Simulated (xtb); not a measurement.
xtb input:

```bash
xtb mol.xyz --gfn 2 --sp --chrg 1 --uhf 0
```
mol.xyz:
```
16

C     -0.15940054     1.57954574     0.24414693
C     -0.58632340     0.13898903     0.30069527
C     -1.82138182    -0.21804191    -0.47909186
O      0.53910135    -0.76358318    -0.30400201
C      1.88247956    -0.77151140     0.31497741
H      0.74693558     1.77418607     0.81533264
H     -0.95501857     2.17928420     0.69004743
H     -0.02907078     1.92168892    -0.78426142
H     -0.61641175    -0.25258926     1.31557562
H     -1.75598714     0.11900883    -1.51622686
H     -2.02295121    -1.28766876    -0.44864277
H     -2.66894606     0.29743958    -0.02481147
H      2.37373398     0.18120732     0.14188235
H      2.41739053    -1.59731512    -0.14381901
H      1.71769010    -0.95733920     1.37092998
H      0.58758162    -0.64312596    -1.26835686
```

Task: Predict the final energy.

Result: -17.77515 Eh (GFN2-xTB).
